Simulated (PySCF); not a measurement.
Constitutional and geometric isomers with formula C2H7BO. Gas-phase values, no solvent. One relaxed conformer stands for each flexible species; it need not be the lowest. Strings in code marks are SMILES.

The brightest of the four lowest singlets (TDA) from two functionals at the same geometries (PBE0-D4/def2-TZVP), both in PySCF: PBE-D3(BJ)/def2-TZVP and PBE0-D4/def2-TZVP. Excitations are Tamm–Dancoff values on a coarser integration grid. The basis has no diffuse functions, so Rydberg states are missing or too high.

```tsv
species	PBE-D3(BJ)/def2-TZVP (eV)	PBE0-D4/def2-TZVP (eV)
`CB(O)C` (C–B–O–H torsion 2°)	6.98	7.82
`BOCC` (B–O–C–C torsion 115°)	7.37	8.09
`CBOC` (C–B–O–C torsion 180°)	7.70	8.37
```

Over these rows, drawn at random from the members with no instability flagged (it was tested for open shells, ions and some series alone), PBE minus PBE0-D4: mean -0.74 eV, from -0.84 eV to -0.67 eV.
